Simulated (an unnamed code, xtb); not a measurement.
GFN2-xTB against PBE0-D3(BJ) for FH4OSi2 (charge -1), multiplicity 1. Each level is taken at its own relaxed geometries (xtb for GFN2-xTB; the unnamed code for the rest; where no basis is named, def2-TZVPD; DFT functionals carry a dispersion term only where D3 is named).

The structure compared is the lowest at PBE0-D3(BJ) among those that both levels reach and that pass the checks made (modes over 15 cm⁻¹, clear bonding, no singlet with degenerate open orbitals and, where defined, T1 under 0.022 for singlets or 0.03 for open shells and <S²> within 0.1 of the pure value). Its geometry at PBE0-D3(BJ):

```xyz
8

F     -1.7471    -1.0331    -0.9231
O     -1.7448    -0.0571     1.6196
Si     1.1245    -0.0689    -0.0413
Si    -1.2468     0.0964     0.1620
H      1.7031    -1.3502     0.4856
H      1.6829     0.0402    -1.4368
H      1.8498     1.0085     0.7140
H     -1.6218     1.3643    -0.5800
```
Charge -1, spin multiplicity 1.

```
quantity                               GFN2-xTB  PBE0-D3(BJ)  GFN2-xTB − PBE0-D3(BJ)
-------------------------------------  --------  -----------  ----------------------
mean F–Si bond (Å)                        1.675        1.644                  +0.030
mean O–Si bond (Å)                        1.530        1.548                  -0.018
mean Si–H bond (Å)                        1.486        1.507                  -0.021
mean Si–Si bond (Å)                       2.295        2.386                  -0.091
highest mode (cm⁻¹)                        2093         2142                     -50
harmonic zero-point energy (kcal/mol)     23.02        24.09                   -1.07
```

The ab initio and DFT runs are restricted. Only some starts were tried; other isomers or loose complexes may lie lower. Modes are matched by rank, not by symmetry. 

PBE0-D3(BJ) is itself an approximate functional, so these are differences between two approximations. Differences are taken before rounding.
Bonds are judged by distance (1.2 times the sum of covalent radii, 1.32 for bridging hydrogen, 1.5 where pieces are held stiffly; atoms across a flat four-ring of two O, N, S or halogen bridges, and doubly bridged s-block atoms, are not joined).
